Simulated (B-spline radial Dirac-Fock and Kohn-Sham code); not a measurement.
Z = 87 (francium), transition energy 158 keV. Level of theory: a Dirac-Hartree-Slater potential of the neutral atom with a Latter tail (no hole, which puts coefficients of high multipoles low close above an edge), finite nucleus with surface currents; a radial atomic solver. Subshells that would emit electrons below 1 keV are left out.

Question: A pure transition shows α(K) = 0.249, L1/L2 = 0.105 and L1/L3 = 0.173. What is its multipolarity?
A. M3
B. E4
C. M1
D. E2
E. M2
F. E3
G. E1
H. M4

Answer: D. For comparison, α(K), L1/L2, L1/L3 are E1 0.123, 2.78, 3.35; E3 0.486, 0.0614, 0.124; E4 0.999, 0.0579, 0.128; M1 3.16, 8.64, 146; M2 14.1, 7.31, 5.99; M3 34.7, 5.42, 1.12; M4 76.0, 4.25, 0.466.

Values without a named source are computed, but for edge energies of neutral atoms, which are taken from tables.
